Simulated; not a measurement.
Values are calculated unless marked as measured or tabulated.
Species: P4+. Configuration: [He] 2s2 2p5 3s1 3d1 (not the ground configuration). Code: a radial shooting solver on a logarithmic mesh with Libxc functionals. Model: scalar-relativistic Kohn-Sham, PBE, spin-polarised, spherical densities, finite nucleus; open shells are filled with parallel spins first; Fermi nuclear charge, rms radius 3.1889 fm.

Unscreened Slater integrals over Kohn-Sham orbitals (cm^-1). They are taken over the spin-up orbitals. Empty in this configuration: 3p.

integral,value
"F0(3d,3d)",115720
"F2(3d,3d)",58558
"F4(3d,3d)",37614
"F0(3d,3s)",122570
"G2(3d,3s)",58481
"F0(3d,2p)",152100
"F2(3d,2p)",28379
"G1(3d,2p)",19672
"G3(3d,2p)",11107
"F0(3d,2s)",151830
"G2(3d,2s)",16404
"F0(3d,3p)",119320
"F2(3d,3p)",60268
"G1(3d,3p)",74261
"G3(3d,3p)",46498
"F0(3s,3s)",131230
"F0(3s,2p)",172670
"G1(3s,2p)",14837
"F0(3s,2s)",170770
"G0(3s,2s)",11816
"F0(3s,3p)",127450
"G1(3s,3p)",85785
"F0(2p,2p)",435640
"F2(2p,2p)",202550
"F0(2p,2s)",410950
"G1(2p,2s)",243170
"F0(2p,3p)",166490
"F2(2p,3p)",33483
"G0(2p,3p)",13899
"G2(2p,3p)",14161
"F0(2s,2s)",394630
"F0(2s,3p)",163960
"G1(2s,3p)",10770
"F0(3p,3p)",124060
"F2(3p,3p)",63796

Derived for the open shells (J is the average intra-shell exchange parameter used in DFT+U). 2p: J = F2/5 = 40510 cm^-1. 3d: Racah B = F2/49 - 5 F4/441 = 768.6 cm^-1, C = 35 F4/441 = 2985 cm^-1, C/B = 3.88, F4/F2 = 0.642, J = (F2 + F4)/14 = 6869 cm^-1.

Timing: the run behind this needed 0.1 s (wall time) on one thread (processor not recorded).
